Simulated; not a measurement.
Reactions of `C[N](C)[AlH][F]`.

Gas-phase electronic energies from the program, PBE0-D4/def2-TZVP geometries. CCSD(T)/CBS is the MP2 limit (def2-TZVPP, def2-QZVPP) plus CCSD(T) − MP2 in def2-TZVPP, frozen cores. This one scheme is used for every species. DFT in def2-TZVPP. B3LYP here is the variant with VWN-RPA as its local correlation; programs differ in this. One conformer a species, not always the lowest.

```tsv
reaction	CCSD(T)/CBS(def2) (eV)
`C[N](C)[AlH][F]` + `BF` → `F[BH][AlH][F]` + `CNC`	1.45
`C[N](C)[AlH][F]` + H–F → `[F][AlH][F]` + `CNC`	-0.95
`C[N](C)[AlH][F]` + `BN[SiH3]` → `CBN[SiH3]` + `C[NH][AlH][F]`	-0.75
`C[N](C)[AlH][F]` + `N=CCl` → `N=[C](Cl)[AlH][F]` + `CNC`	0.81
`C[N](C)[AlH][F]` + `[CH3][Al]([OH])[SH]` → `[OH][Al]([SH])[AlH][F]` + `CN(C)C`	?
`C[N](C)[AlH][F]` + `N[SiH2]NCO` → `N[SiH2][NH][AlH][F]` + `CN(C)CO`	-0.31
`C[N](C)[AlH][F]` + `O[SiH](O)S[SiH3]` → `[F][AlH][S][SiH3]` + `CN(C)[SiH](O)O`	-0.27
`C[N](C)[AlH][F]` + `C#C[SiH2]S` → `C[N](C)[AlH][SH]` + `C#C[SiH2]F`	?
`C[N](C)[AlH][F]` + CH₃OH → `C[O][AlH][F]` + `CNC`	-0.46
`C[N](C)[AlH][F]` + `CNBF` → `C[NH][AlH][F]` + `CN(C)BF`	?
```

**Question.** Fill in the missing values. (Best estimate.)

**Answer.** The program gave: `C[N](C)[AlH][F]` + `[CH3][Al]([OH])[SH]` → `[OH][Al]([SH])[AlH][F]` + `CN(C)C`: +1.53 eV; `C[N](C)[AlH][F]` + `C#C[SiH2]S` → `C[N](C)[AlH][SH]` + `C#C[SiH2]F`: -0.03 eV; `C[N](C)[AlH][F]` + `CNBF` → `C[NH][AlH][F]` + `CN(C)BF`: -0.08 eV.

Largest T1 diagnostic: 0.014, for `F[BH][AlH][F]`.

Wall times of runs on species here (2 to 15 atoms): PBE0-D4/def2-TZVPP single point (27 runs), 0.15 to 16 s each on 2 to 4 threads, plus one NVIDIA H100 GPU for 2 of the runs; PBE0-D4/def2-TZVP vibrational analysis (23 runs), 1.2 s to 4.4 min each on 2 to 4 threads. They ran on various AMD EPYC, Arm Neoverse and Intel Xeon processors (where recorded). Some hosts and some GPUs were shared, so the times are rough. The program was a development build.
